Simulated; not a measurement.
Method: B3LYP-D3(BJ)/def2-TZVP. No frequencies were computed at this level; a stability line speaks of the orbitals, not of the geometry.

Input:
```yaml
crystal:
  periodic: [false, false, false]
  atoms:
    - { symbol: C, position_ang: [-1.008798, -0.703344, 0.019754] }
    - { symbol: C, position_ang: [0.033009, 0.249217, -0.036964] }
    - { symbol: C, position_ang: [1.374462, -0.140738, 0.149843] }
    - { symbol: N, position_ang: [-0.178951, 1.539881, -0.26414] }
    - { symbol: H, position_ang: [-2.032703, -0.405531, -0.123183] }
    - { symbol: H, position_ang: [-0.806795, -1.742042, 0.205779] }
    - { symbol: H, position_ang: [1.637076, -1.164457, 0.338842] }
    - { symbol: H, position_ang: [2.146435, 0.60244, 0.101674] }
    - { symbol: H, position_ang: [-1.163733, 1.764576, -0.391603] }
basis:
  gaussian: { orbitals: def2-tzvp }
hamiltonian:
  xc: b3lyp
  dispersion: d3bj
relax:
  max_steps: 150
magnetization:
  spin_polarized: true
  initial_magnetization: 2
```

Output:

```
Functional definition: B3LYP
915 factors; their error is unknown
mean field evaluation 1: about -4673.7001 eV, gradient 4.0e1 eV
mean field evaluation 2: about -4670.5820 eV, gradient 4.7e1 eV
mean field evaluation 4: about -4681.2861 eV, gradient 3.7e0 eV
mean field evaluation 8: about -4681.3431 eV, gradient 3.5e-1 eV
mean field evaluation 16: about -4681.3435 eV, gradient 2.7e-5 eV
mean field -4681.34352361 eV, -172.0362013639 hartree, gradient 2.7e-5 eV, S^2 2.031976; 0 other end points of the search recorded, 0 dependent functions left out
reference -4681.34375583 eV, -172.0362098981 hartree; 16, 14 occupied and 138, 140 virtual orbitals, 915 factors
relax step   1: F+E_penalty+E_count = -4681.61468963 eV  Δ(F+E_penalty+E_count) = +0.000e0 eV  max|allowed force component| = 9.431e-1 eV/Å  Δτ_max = 0.0000 Å  (32 SCF iters, accepted)
these checks for a lower state are left out or cut short: starts, cluster_reference, orbital_swaps, neighbouring_geometries, increment
915 factors; their error is unknown
mean field -4681.35972653 eV, -172.0367968104 hartree, gradient 9.9e-6 eV, S^2 2.032932; 0 other end points of the search recorded, 0 dependent functions left out
reference -4681.35995882 eV, -172.0368053470 hartree; 16, 14 occupied and 138, 140 virtual orbitals, 915 factors
relax step   2: F+E_penalty+E_count = -4681.63038809 eV  Δ(F+E_penalty+E_count) = -1.570e-2 eV  max|allowed force component| = 4.683e-1 eV/Å  Δτ_max = 0.0198 Å  (37 SCF iters, accepted)
these checks for a lower state are left out or cut short: starts, cluster_reference, orbital_swaps, neighbouring_geometries, increment
915 factors; their error is unknown
mean field -4681.36488255 eV, -172.0369862907 hartree, gradient 1.0e-5 eV, S^2 2.033568; 0 other end points of the search recorded, 0 dependent functions left out
reference -4681.36511458 eV, -172.0369948177 hartree; 16, 14 occupied and 138, 140 virtual orbitals, 915 factors
relax step   3: F+E_penalty+E_count = -4681.63545491 eV  Δ(F+E_penalty+E_count) = -5.067e-3 eV  max|allowed force component| = 9.429e-2 eV/Å  Δτ_max = 0.0297 Å  (37 SCF iters, accepted)
these checks for a lower state are left out or cut short: starts, cluster_reference, orbital_swaps, neighbouring_geometries, increment
915 factors; their error is unknown
mean field evaluation 32: about -4681.3700 eV, gradient 3.7e-1 eV
mean field -4681.36496283 eV, -172.0369892408 hartree, gradient 9.8e-6 eV, S^2 2.033584; 0 other end points of the search recorded, 0 dependent functions left out
reference -4681.36519479 eV, -172.0369977653 hartree; 16, 14 occupied and 138, 140 virtual orbitals, 915 factors
relax step   4: F+E_penalty+E_count = -4681.63558807 eV  Δ(F+E_penalty+E_count) = -1.332e-4 eV  max|allowed force component| = 2.071e-2 eV/Å  Δτ_max = 0.0013 Å  (37 SCF iters, accepted)
these checks for a lower state are left out or cut short: starts, cluster_reference, orbital_swaps, neighbouring_geometries, increment
915 factors; their error is unknown
mean field -4681.36495330 eV, -172.0369888908 hartree, gradient 9.8e-6 eV, S^2 2.033551; 0 other end points of the search recorded, 0 dependent functions left out
reference -4681.36518526 eV, -172.0369974150 hartree; 16, 14 occupied and 138, 140 virtual orbitals, 915 factors
relax step   5: F+E_penalty+E_count = -4681.63559857 eV  Δ(F+E_penalty+E_count) = -1.050e-5 eV  max|allowed force component| = 6.395e-3 eV/Å  Δτ_max = 0.0007 Å  (38 SCF iters, accepted)
915 factors; their error is unknown
mean field evaluation 64: about -4681.3650 eV, gradient 1.6e-3 eV
mean field -4681.36495330 eV, -172.0369888908 hartree, gradient 9.8e-6 eV, S^2 2.033551; 1 other end points of the search recorded, 0 dependent functions left out
reference -4681.36518526 eV, -172.0369974150 hartree; 16, 14 occupied and 138, 140 virtual orbitals, 915 factors
Total energy: -4681.63583053 eV, -172.0469434453 hartree
Atom 0 at    -1.012983    -0.694355     0.017872 Å, force    -0.000384    -0.006245     0.001597 eV/Å
Atom 1 at     0.039547     0.251106    -0.036740 Å, force    -0.000426     0.005453    -0.001593 eV/Å
Atom 2 at     1.385101    -0.141531     0.150952 Å, force     0.002764    -0.006395     0.001614 eV/Å
Atom 3 at    -0.180969     1.559910    -0.267753 Å, force    -0.000852     0.003214    -0.000200 eV/Å
Atom 4 at    -2.038684    -0.383588    -0.127061 Å, force     0.002333     0.000635     0.000033 eV/Å
Atom 5 at    -0.821596    -1.742209     0.204304 Å, force    -0.000759     0.001509    -0.000522 eV/Å
Atom 6 at     1.649793    -1.171813     0.341258 Å, force     0.000318     0.001709    -0.000315 eV/Å
Atom 7 at     2.164234     0.604226     0.103149 Å, force    -0.002704    -0.000264    -0.000303 eV/Å
Atom 8 at    -1.184441     1.718257    -0.385980 Å, force    -0.000290     0.000383    -0.000311 eV/Å
Dipole moment:    -0.203002    -0.373883     0.041431 e Å
```

Cost: very roughly 24 core-seconds.
